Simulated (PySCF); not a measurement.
Isomers of CH4B2O. Gas-phase values, no solvent. One relaxed conformer stands for each flexible species; it need not be the lowest. Strings in code marks are SMILES.

The four lowest singlet excitations (Tamm–Dancoff). Method: PBE-D3(BJ)/def2-TZVP // B3LYP-D3(BJ)/def2-TZVP (PySCF 2.14.0). Excitations are Tamm–Dancoff values on a coarser integration grid. The basis has no diffuse functions, so Rydberg states are missing or too high.

```tsv
state	energy (eV)	wavelength (nm)	oscillator strength
S1	4.56	272	0.000
S2	4.88	254	0.000
S3	5.44	228	0.000
S4	5.59	222	0.074
```

Which member gives these states?
A) `B=BOC`
B) `C=BBO`
C) `CBB=O`
D) `B=BCO`

C, `CBB=O`
